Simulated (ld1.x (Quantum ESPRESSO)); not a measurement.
Cutoff test, Ra, RRKJ

* Element: radium (Ra)
* Generator: ld1.x (Quantum ESPRESSO) 7.5
* Type: norm-conserving RRKJ (Kleinman–Bylander form)
* Functional: PBE
* Relativity: scalar-relativistic
* Frozen core: [Xe] 4f14 5d10 6s2
* Valence charge: 8
* Reference configuration: 6p6 6d0 7s0 7p0 (charge +2)
* Partial waves: 6p (bound): rc 3.35 bohr; 6d (bound, empty): rc 4.10 bohr; 7s (bound, empty): rc 3.70 bohr
* Local potential: the s channel
* Core correction: a·sin(br)/r model core, default radius (core density twice the valence density)
* rho0: 0.01

The pseudo-atom Hamiltonian at the reference potential is diagonalised in spherical Bessel functions j_l(qr) that vanish at 20 bohr, with q² up to the cutoff. All-electron valence levels (Ry): 6p -2.1064, 7p -0.6332, 6d -0.8580, 7s -0.9256.

Q: How do the lowest levels (Ry) of each channel move with the cutoff, and are there ghosts?

A:

```tsv
cutoff (Ry)	p #1	p #2	p #3	d #1	d #2	s #1	s #2	f #1	f #2	Σ f·Δε (mRy)
8	-2.1061	-0.5892	-0.2820	-0.8580	-0.3375	-0.9254	-0.3910	-0.2911	-0.1614	2.0
10	-2.1063	-0.5892	-0.2820	-0.8580	-0.3375	-0.9254	-0.3910	-0.2912	-0.1614	0.6
12	-2.1063	-0.5892	-0.2820	-0.8580	-0.3375	-0.9255	-0.3910	-0.2912	-0.1614	0.3
15	-2.1064	-0.5893	-0.2820	-0.8580	-0.3375	-0.9256	-0.3910	-0.2912	-0.1614	0.1
400	-2.1064	-0.5893	-0.2820	-0.8580	-0.3375	-0.9256	-0.3911	-0.2912	-0.1614	0.0
```

Result: no extra level below or beside the all-electron valence levels (p, d, s, f tested); 10 mRy is reached at 8 Ry and 1 mRy at 10 Ry.

Its largest configuration-test error is -420 meV.

Timing: the run behind this needed 2.5 s of wall time on one thread (processor not recorded).
